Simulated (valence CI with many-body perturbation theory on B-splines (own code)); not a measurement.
**Ra38+: E2, M1 decay**

Calculated by valence CI with perturbative core correlation (CI+MBPT): four valence electrons over a frozen Dirac-Fock core [Kr] 4d10, a basis of 8 s, 8 p, 9 d, 9 f, 6 g, 3 h, 2 i functions for each j, with the one-electron correlation potential Σ1 (screened to all orders), the two-electron term Σ2, the three-electron term Σ3, Breit, model QED; selected single and double excitations, second order for the rest (own B-spline code, finite nucleus).

The last digits are not significant, and no measured levels were compared; by estimate large intervals hold to a few tenths of a per cent, small ones and those within an open d or f shell to about a per cent. Core correlation moves these levels by up to 7200 cm⁻¹, and in measured spectra 5 to 20 % of such shifts remained as error; rates that hang on mixing are uncertain with them. Only levels of the ground parity were solved; by the run's estimate the other parity begins above the list, which can be wrong where configurations are misplaced.

Lines 51 to 100 of 120 in falling wavelength, among levels below 300590 cm⁻¹, chosen from the decays that carry over 1 % of a level's rate. Wavelengths and rates use the calculated energies. Electric multipoles are in the length gauge, E1 and E2 with the static RPA response of the core. S is in atomic units (e²a₀⁴ for E2 and M2, e²a₀⁶ for E3), for M1 in squared Bohr magnetons. Weak lines are less certain than strong ones. Lines between different terms over intervals too small for the method are left out, as are lines whose strength nearly cancels. Where a level lies close to another of its J and parity, the split of strength between their lines is uncertain.

Levels are named by their leading jj configuration (3d3/2^4 stands for four electrons in 3d with j = 3/2), which in mixed levels can hold well under half, so a name can repeat and another be missing. Letters in brackets count levels of one name in rising energy.

| λ vac (Å) | Upper | Lower | Type | A (s⁻¹) | S (a.u.) |
| --- | --- | --- | --- | --- | --- |
| 1349 | (4f5/2^2 4f7/2^2) J=4 [b] | (4f5/2^3 4f7/2) J=5 [b] | M1 | 1.46e+03 | 1.20e+00 |
| 1342 | (4f5/2^3 4f7/2) J=5 [b] | (4f5/2^3 4f7/2) J=5 [a] | M1 | 7.40e+02 | 7.30e-01 |
| 1342 | (4f5/2^2 4f7/2^2) J=3 [a] | (4f5/2^3 4f7/2) J=3 [b] | M1 | 2.52e+02 | 1.58e-01 |
| 1319 | (4f5/2^2 4f7/2^2) J=5 [c] | (4f5/2^3 4f7/2) J=5 [b] | M1 | 3.39e+03 | 3.17e+00 |
| 1315 | (4f5/2^2 4f7/2^2) J=4 [a] | (4f5/2^3 4f7/2) J=3 [a] | M1 | 3.29e+03 | 2.50e+00 |
| 1308 | (4f5/2^2 4f7/2^2) J=2 [a] | (4f5/2^3 4f7/2) J=2 [a] | M1 | 1.12e+03 | 4.63e-01 |
| 1298 | (4f5/2^2 4f7/2^2) J=1 | (4f5/2^3 4f7/2) J=2 [b] | M1 | 6.56e+03 | 1.60e+00 |
| 1289 | (4f5/2^3 4f7/2) J=2 [b] | (4f5/2^4) J=2 | M1 | 1.96e+03 | 7.77e-01 |
| 1284 | (4f5/2^2 4f7/2^2) J=2 [b] | (4f5/2^3 4f7/2) J=3 [b] | M1 | 2.46e+02 | 9.66e-02 |
| 1278 | (4f5/2^2 4f7/2^2) J=3 [b] | (4f5/2^3 4f7/2) J=2 [b] | M1 | 1.34e+03 | 7.24e-01 |
| 1264 | (4f5/2^2 4f7/2^2) J=3 [a] | (4f5/2^3 4f7/2) J=2 [a] | M1 | 1.14e+04 | 6.00e+00 |
| 1261 | (4f5/2^2 4f7/2^2) J=2 [a] | (4f5/2^3 4f7/2) J=3 [a] | M1 | 4.09e+03 | 1.52e+00 |
| 1240 | (4f5/2^4) J=0 | (4f5/2^4) J=2 | E2 | 3.84e+00 | 1.01e-02 |
| 1236 | (4f5/2^2 4f7/2^2) J=6 [b] | (4f5/2^3 4f7/2) J=5 [b] | M1 | 3.75e+03 | 3.41e+00 |
| 1226 | (4f5/2^3 4f7/2) J=1 [b] | (4f5/2^3 4f7/2) J=1 [a] | M1 | 7.94e+01 | 1.63e-02 |
| 1221 | (4f5/2^2 4f7/2^2) J=3 [a] | (4f5/2^3 4f7/2) J=3 [a] | M1 | 5.15e+03 | 2.43e+00 |
| 1212 | (4f5/2^2 4f7/2^2) J=2 [b] | (4f5/2^3 4f7/2) J=2 [a] | M1 | 1.18e+03 | 3.91e-01 |
| 1192 | (4f5/2^2 4f7/2^2) J=3 [b] | (4f5/2^3 4f7/2) J=3 [b] | M1 | 1.36e+03 | 5.96e-01 |
| 1172 | (4f5/2^2 4f7/2^2) J=2 [b] | (4f5/2^3 4f7/2) J=3 [a] | M1 | 5.85e+02 | 1.75e-01 |
| 1131 | (4f5/2^2 4f7/2^2) J=3 [b] | (4f5/2^3 4f7/2) J=2 [a] | M1 | 1.64e+02 | 6.15e-02 |
| 1113 | (4f5/2^3 4f7/2) J=6 [b] | (4f5/2^3 4f7/2) J=7 | M1 | 5.80e+02 | 3.86e-01 |
| 1109 | (4f5/2^2 4f7/2^2) J=6 [a] | (4f5/2^3 4f7/2) J=5 [a] | M1 | 2.03e+04 | 1.33e+01 |
| 1106 | (4f5/2^3 4f7/2) J=4 [c] | (4f5/2^3 4f7/2) J=4 [a] | M1 | 2.06e+02 | 9.27e-02 |
| 1102 | (4f5/2^2 4f7/2^2) J=2 [a] | (4f5/2^3 4f7/2) J=1 [a] | M1 | 7.44e+03 | 1.84e+00 |
| 1101 | (4f5/2^3 4f7/2) J=4 [a] | (4f5/2^4) J=4 | M1 | 1.03e+04 | 4.57e+00 |
| 1097 | (4f5/2^2 4f7/2^2) J=2 [c] | (4f5/2^3 4f7/2) J=2 [b] | M1 | 2.05e+03 | 5.00e-01 |
| 1095 | (4f5/2^2 4f7/2^2) J=3 [b] | (4f5/2^3 4f7/2) J=3 [a] | M1 | 8.23e+02 | 2.81e-01 |
| 1074 | (4f5/2^2 4f7/2^2) J=4 [a] | (4f5/2^3 4f7/2) J=4 [a] | M1 | 1.44e+04 | 5.97e+00 |
| 1068 | (4f5/2^3 4f7/2) J=4 [b] | (4f5/2^3 4f7/2) J=5 [a] | M1 | 3.39e+02 | 1.38e-01 |
| 1065 | (4f5/2^2 4f7/2^2) J=9 | (4f5/2^3 4f7/2) J=8 | M1 | 8.60e+03 | 7.32e+00 |
| 1050 | (4f5/2^2 4f7/2^2) J=4 [b] | (4f5/2^3 4f7/2) J=3 [b] | M1 | 1.36e+03 | 5.26e-01 |
| 1035 | (4f5/2^2 4f7/2^2) J=5 [a] | (4f5/2^3 4f7/2) J=6 [a] | M1 | 1.26e+03 | 5.72e-01 |
| 1033 | (4f5/2^2 4f7/2^2) J=2 [b] | (4f5/2^3 4f7/2) J=1 [a] | M1 | 5.59e+03 | 1.14e+00 |
| 1033 | (4f5/2^2 4f7/2^2) J=2 [c] | (4f5/2^3 4f7/2) J=3 [b] | M1 | 4.39e+03 | 8.97e-01 |
| 1017 | (4f5/2^2 4f7/2^2) J=5 [a] | (4f5/2^3 4f7/2) J=4 [a] | M1 | 7.10e+03 | 3.04e+00 |
| 1010 | (4f5/2^2 4f7/2^2) J=3 [a] | (4f5/2^3 4f7/2) J=4 [a] | M1 | 3.52e+02 | 9.43e-02 |
| 986.9 | (4f5/2^3 4f7/2) J=6 [b] | (4f5/2^3 4f7/2) J=6 [a] | M1 | 6.53e+02 | 3.02e-01 |
| 986.2 | (4f5/2^2 4f7/2^2) J=2 [c] | (4f5/2^3 4f7/2) J=2 [a] | M1 | 4.83e+03 | 8.59e-01 |
| 984.7 | (4f5/2^2 4f7/2^2) J=1 | (4f5/2^3 4f7/2) J=1 [a] | M1 | 7.06e+03 | 7.49e-01 |
| 980.3 | (4f5/2^2 4f7/2^2) J=5 [b] | (4f5/2^3 4f7/2) J=4 [a] | M1 | 4.01e+03 | 1.54e+00 |
| 979.2 | (4f5/2^2 4f7/2^2) J=8 [b] | (4f5/2^3 4f7/2) J=7 | M1 | 4.40e+03 | 2.60e+00 |
| 974.6 | (4f5/2^2 4f7/2^2) J=4 [b] | (4f5/2^3 4f7/2) J=3 [a] | M1 | 4.76e+03 | 1.47e+00 |
| 959.4 | (4f5/2^2 4f7/2^2) J=2 [c] | (4f5/2^3 4f7/2) J=3 [a] | M1 | 7.71e+02 | 1.26e-01 |
| 937.5 | (4f5/2^2 4f7/2^2) J=2 [d] | (4f5/2^3 4f7/2) J=2 [a] | M1 | 4.54e+03 | 6.94e-01 |
| 927.0 | (4f5/2^3 4f7/2) J=3 [a] | (4f5/2^4) J=4 | M1 | 2.75e+03 | 5.68e-01 |
| 923.1 | (4f5/2^2 4f7/2^2) J=3 [b] | (4f5/2^3 4f7/2) J=4 [a] | M1 | 5.09e+02 | 1.04e-01 |
| 868.2 | (4f5/2^2 4f7/2^2) J=0 [a] | (4f5/2^3 4f7/2) J=1 [a] | M1 | 4.15e+03 | 1.01e-01 |
| 867.4 | (4f5/2^3 4f7/2) J=3 [b] | (4f5/2^4) J=4 | M1 | 1.20e+03 | 2.04e-01 |
| 864.2 | (4f5/2^2 4f7/2^2) J=2 [c] | (4f5/2^3 4f7/2) J=1 [a] | M1 | 1.14e+03 | 1.36e-01 |
| 837.4 | (4f5/2^3 4f7/2) J=4 [c] | (4f5/2^3 4f7/2) J=5 [a] | M1 | 1.80e+03 | 3.53e-01 |

Cost: the calculation behind this needed 4 min of wall time on one thread of Intel Xeon Platinum 8488C (Sapphire Rapids). The host was shared with other jobs, which can slow a run.
